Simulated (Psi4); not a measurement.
The Psi4 input:
```
memory 2 GB

molecule {
-1 1
  C    -0.01348128    1.18155902    0.44895058
  C     0.00640291   -1.09047136    0.32460397
  C     0.75400431    0.06221722   -0.26521490
  C    -0.75049844    0.04972316   -0.27751056
  H    -0.01520664    2.09591209   -0.26903994
  H    -0.00145211   -1.21255464    1.40980063
  H     0.01870869   -2.05397794   -0.20208349
  H     1.39180994   -0.01229614   -1.15053042
  H    -1.37242485   -0.03525157   -1.17312134
}

set basis pcseg-1
set freeze_core true

energy('mp2')
print_variables()
```

Question: What does this run give for the nuclear repulsion energy, MP2 correlation energy, total energy, number of basis functions?

Answer: 
```yaml
nuclear_repulsion_energy: 107.4603 Eh
MP2 correlation energy: -0.5614 Eh
total_energy: -154.6913 Eh
number_of_basis_functions: 81
```

A gas-phase anion may not be bound at this level; its values then depend on the basis.
